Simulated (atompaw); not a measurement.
LDA (PW92) PAW (atompaw) dataset for manganese (Mn), scalar-relativistic all-electron reference.

- Element: Mn (Z = 25)
- Generator: atompaw 4.2.0.5
- Type: PAW
- Functional: LDA (PW92)
- Relativity: scalar-relativistic
- Frozen core: [Ne] 3s2
- Valence charge: 13
- Reference configuration: 3p6 3d5 4s2 4p0
- Partial waves: 4s (bound): rc 2.70 bohr; 4s channel at 0.9 Ry: rc 2.70 bohr; 3p (bound): rc 1.05 bohr; 4p (bound, empty): rc 1.55 bohr; 3d (bound): rc 1.15 bohr; 3d channel at 2.25 Ry: rc 1.15 bohr
- Local potential: bessel scheme, radius 2.45 bohr
- Core correction: smooth core density matched at 1.75 bohr
- Augmentation charge: gaussian compensation charge, radius 2.65 bohr; PAW radius 2.70 bohr; waves and projectors: custom polynom2 7 10 vanderbiltortho

All-electron outer shells of the reference configuration (LDA (PW92), scalar-relativistic, ld1.x):

```tsv
shell	level (eV)	outermost node (bohr)	outermost maximum (bohr)
2p	-629.76	–	0.19
3s	-85.41	0.34	0.74
3p	-54.49	0.31	0.75
3d	-7.01	–	0.75
4s	-5.28	1.06	2.47
4p	-1.47	1.16	3.38
```

Calculated quality:

- Ghost test: no extra level below or beside the all-electron valence levels (s, p, d, f tested) (spherical-Bessel basis up to 400 Ry, 20 bohr box)
- Lowest eigenvalue of the overlap operator: 0.22 (p channel)
- Overlap eigenvalues printed by atompaw (projector basis): 0.0534, 0.342, 2.15, 66.5, 249, 3.79e+03
- Share of each valence orbital outside the PAW sphere: 4s 56 %, 3p 0 %, 4p 82 %, 3d 4 %

Generation and tests took about 5.2 s on one core of a shared server CPU.
